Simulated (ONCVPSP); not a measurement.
# Building the ONCV potential for astatine (At) (PBEsol, fully relativistic).

- Element: At
- Generator: ONCVPSP 4.0.1
- Type: optimised norm-conserving Vanderbilt (ONCV)
- Functional: PBEsol
- Relativity: fully relativistic
- Frozen core: [Xe] 4f14 5d10
- Valence charge: 7
- Reference configuration: 6s2 6p4.5 (charge +0.5)
- Partial waves: 6s: rc 1.35 bohr, ncon 4, nbas 9, qcut 4.8 1/bohr, 2 projectors, debl 2.5 Ha; 6p: rc 2.20 bohr, ncon 4, nbas 7, qcut 3.7 1/bohr, 2 projectors, debl 3.5 Ha
- Local potential: polynomial inside 0.90 bohr (lpopt 1, dvloc0 0 Ha)
- Core correction: polynomial model core, fcfact 0.45

Open shells are filled in proportion to 2j + 1.

All-electron outer shells of the reference configuration (PBEsol, scalar-relativistic, ld1.x):

| shell | level (eV) | outermost node (bohr) | outermost maximum (bohr) |
| --- | --- | --- | --- |
| 5p | -121.12 | 0.46 | 0.81 |
| 5d | -43.93 | 0.49 | 0.97 |
| 6s | -23.56 | 0.93 | 1.70 |
| 6p | -10.49 | 1.07 | 2.16 |

Question: Does this generation succeed?

Answer: No. ONCVPSP 4.0.1 stopped with "optimize: ERROR ps0norm > uunorm, code will stop": the continuity conditions at rc already need more norm inside rc than the all-electron wave has, so norm conservation cannot be met. It happened in the s channel.

Time and hardware: the ONCVPSP run behind this lasted 0.33 s of wall time on one thread (processor not recorded).
